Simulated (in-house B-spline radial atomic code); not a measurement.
Orbital energies and mean radii along the 25-electron series, configuration [Ar] 3d7. The effective charge is n√(-2ε), a non-relativistic measure. Computed with a B-spline radial code for spherical atoms: Dirac-Hartree-Fock, average of the configuration, finite nuclei.

For ions that NIST doesn't list, the configuration is carried over from the isoelectronic series.

```tsv
ion	Z	energy of 2s1/2 (Eh)	mean radius of 2s1/2 (bohr)	energy of 3s1/2 (Eh)	mean radius of 3s1/2 (bohr)	energy of 3d3/2 (Eh)	mean radius of 3d3/2 (bohr)	energy of 2p3/2 (Eh)	mean radius of 2p3/2 (bohr)	effective charge of 2s1/2
Ds85+	110	-1621.78	0.041547	-604.43	0.10735	-472.33	0.10182	-1221.93	0.045272	113.9
Rg86+	111	-1666.77	0.040826	-620.87	0.10566	-483.26	0.10062	-1247.67	0.044794	115.47
Cn87+	112	-1712.92	0.040114	-637.68	0.104	-494.33	0.099447	-1273.71	0.044324	117.06
Fl89+	114	-1809.1	0.038712	-672.53	0.10074	-516.88	0.097166	-1326.64	0.04341	120.3
Mc90+	115	-1859.26	0.038021	-690.61	0.099135	-528.37	0.096058	-1353.54	0.042965	121.96
Lv91+	116	-1910.79	0.037338	-709.12	0.097553	-539.99	0.09497	-1380.73	0.042527	123.64
Ts92+	117	-1963.86	0.03666	-728.11	0.095987	-551.76	0.093901	-1408.21	0.042096	125.34
Og93+	118	-2018.48	0.035989	-747.58	0.094438	-563.66	0.092853	-1435.98	0.041673	127.07
```

(1) How does the screening of 2s1/2 change?

Results:

(1) Z less the effective charge goes from -3.90 at Z = 110 to -9.07 at Z = 118.

Time and hardware: 8 timed runs behind this took 0.32 to 0.59 s of wall time each (median 0.51 s), on one thread (processor not recorded).
